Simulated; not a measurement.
Naphthalocyanine complexes: gap (eV) at several levels, gas phase, relaxed structures. Core potentials for Mo in the def2 sets, no spin–orbit coupling. HOMO and LUMO are taken over both spins. Singlets are spin-restricted. Names give formal oxidation states. The structures are stationary points that may keep the symmetry of their start. Remarks come from the PBE and PBE0 runs and from stability tests at other levels; not every state was tested.

| species | state | geometry | PBE-D4/def2-SVP | PBE-D4/def2-TZVP | r2SCAN-D4/def2-TZVP | PBE0-D4/def2-SVP | PBE0-D4/def2-TZVP | remarks |
| --- | --- | --- | --- | --- | --- | --- | --- | --- |
| MnCl naphthalocyanine (C48H24ClMnN8) | quintet | PBE-D4/def2-SVP | 0.82 | 0.80 | 0.95 | 1.83 | 1.78 | – |
| FeCl naphthalocyanine (C48H24ClFeN8) | sextet | PBE-D4/def2-SVP | 0.19 | 0.18 | 0.32 | 1.63 | 1.60 | quartet lower at PBE, spin states tie at PBE0 |
| MoO naphthalocyanine (C48H24MoN8O) | singlet | r2SCAN-D4/def2-SVP | 0.34 | 0.34 | 0.44 | 1.89 | 1.88 | restricted SCF unstable in HF |

Over the 3 species that have every level, the mean is 0.45 at PBE-D4/def2-SVP, 0.44 at PBE-D4/def2-TZVP, 0.57 at r2SCAN-D4/def2-TZVP, 1.78 at PBE0-D4/def2-SVP, 1.75 at PBE0-D4/def2-TZVP. Orbital gaps grow with the share of exact exchange and aren't one observable across functionals.

Cost: 35 timed runs behind this (inputs of 82 atoms) needed 12 to 99 s of wall time each (median 32 s), on one NVIDIA H100 GPU, with 11 threads of AMD EPYC 7R13. For example: PBE-D4/def2-SVP single point (3 runs), 12 to 16 s each; PBE-D4/def2-SVP relaxation (2 runs), 32 to 99 s each. This isn't a like-for-like benchmark. The hosts were shared, and the program was a development build.
